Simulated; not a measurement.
Values are calculated unless marked as measured or tabulated.
U+, configuration [Rn] 5f3 7s2 (the NIST ground configuration). Code: a radial shooting solver on a logarithmic mesh with Libxc functionals. Model: scalar-relativistic Kohn-Sham, PBEsol, spin-unpolarised, spherical densities, point nucleus.

Normalised radial functions P(r) = r R(r), r in bohr:

```
   r/bohr * 5d (the largest magnitude, 1.24, reaches the edge; | marks zero)
 0.001648                             *
 0.001934                             *
 0.002269                             *
 0.002663                             *
   0.0031                             *
 0.003638                             *
 0.004269                             *
  0.00501                             *
 0.005833                             *
 0.006845                             *
 0.008032                             *
 0.009426                             *
  0.01097                             *
  0.01288                             *
  0.01511                             |*
  0.01773                             |*
  0.02081                             |*
  0.02423                             | *
  0.02843                             |  *
  0.03336                             |   *
  0.03915                             |    *
  0.04558                             |     *
  0.05349                             |       *
  0.06277                             |        *
  0.07366                             |         *
  0.08575                             |          *
   0.1006                             |         *
   0.1181                             |       *
   0.1386                             |   *
   0.1613                            *|
   0.1893                      *      |
   0.2222                 *           |
   0.2607              *              |
   0.3035               *             |
   0.3562                    *        |
    0.418                            *|
   0.4905                             |        *
   0.5756                             |                 *
   0.6701                             |                       *
   0.7864                             |                          *
   0.9229                             |                        *
    1.083                             |                    *
    1.261                             |              *
     1.48                             |         *
    1.736                             |    *
    2.038                             |  *
    2.372                             |*
    2.784                             *
    3.267                             *
    3.833                             *
    4.463                             *
    5.237                             *
    6.146                             *
    7.212                             *
    8.396                             *
    9.853                             *
    11.56                             *
```

5d: eigenvalue -106.35 eV, 2 radial nodes at r = 0.156, 0.427 bohr, <r> = 0.884 bohr, 90 % of the charge inside 1.29 bohr.

Time and hardware: the calculation behind this took 0.23 s on one thread (processor not recorded).
